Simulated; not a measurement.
Reactions of BClFH3Si, SMILES `FB[SiH2]Cl`.

Computed with an electronic-structure code on PBE0-D4/def2-TZVP structures; ΔE is electronic, products minus reactants. CBS: MP2 limit from def2 TZ/QZ plus the TZ coupled-cluster correction, frozen cores. This one scheme is used for every species. Double bonds are as drawn, so ΔE can hold a change between cis and trans. For Ge, Se outer-core shells are correlated without core-valence functions, which leaves a few kJ/mol of doubt a bond. Scalar relativity is left out up to krypton. One conformer a species, not always the lowest. Close contacts that the SMILES don't draw, and that count in the energies: F···Al 2.04 Å in `[OH][AlH][S]BF`.

```
                                                             reaction  HF/CBS(def2) (eV)  MP2/CBS(def2) (eV)
                  `FB[SiH2]Cl` + `NCC1CO1` → `NC[SiH2]BF` + `ClC1CO1`               1.64                1.52
  `FB[SiH2]Cl` + `FC1([SiH2]S)BC1` → `FC1([SiH2]Cl)BC1` + `FB[SiH2]S`              -0.02               -0.04
                     `FB[SiH2]Cl` + `C[SeH]` → `C[Se][SiH2]Cl` + `BF`              -0.96               -1.17
 `FB[SiH2]Cl` + `[AlH2][NH][SiH3]` → `[SiH3][NH][AlH][SiH2]Cl` + `BF`              -0.26               -0.36
`FB[SiH2]Cl` + `CN[Si](Cl)(Cl)Cl` → `Cl[SiH2]N[Si](Cl)(Cl)Cl` + `CBF`              -1.96               -2.10
              `FB[SiH2]Cl` + `CCCCCCCO` → `OCB(F)[SiH2]Cl` + `CCCCCC`              -0.26               -0.38
      `FB[SiH2]Cl` + `O/C=C/[SiH2]O` → `O/C=C/BF` + `O[SiH2][SiH2]Cl`              -0.60               -0.62
       `FB[SiH2]Cl` + `[OH][AlH][SH]` → `[OH][AlH][S]BF` + `[SiH3]Cl`              -1.11               -1.39
                        `FB[SiH2]Cl` + `CCSC` → `CCS[SiH2]Cl` + `CBF`              -1.57               -1.72
     `FB[SiH2]Cl` + `C=C[NH][GeH3]` → `C=C[N]([GeH3])[SiH2]Cl` + `BF`              -0.99               -1.23
```

(1) Give the CCSD(T)/CBS values in the same order. (An estimate is asked.)

Largest T1 diagnostic: 0.014, for `[OH][AlH][S]BF`.

Answers

(1) The program gave: 1.48, -0.04, -1.02, -0.35, -1.98, -0.37, -0.60, -1.28, -1.62, -1.10 eV.

Wall times of runs on species here (4 to 24 atoms): PBE0-D4/def2-TZVP relaxation (28 runs), 1.9 s to 2.3 min each on 2 to 8 threads, plus one NVIDIA H100 GPU for 4 of the runs; PBE0-D4/def2-TZVP vibrational analysis (18 runs), 2.1 s to 4 min each on 2 to 8 threads. They ran on various AMD EPYC, Arm Neoverse and Intel Xeon processors (where recorded). Some hosts and some GPUs were shared with other jobs. The program was a development build.
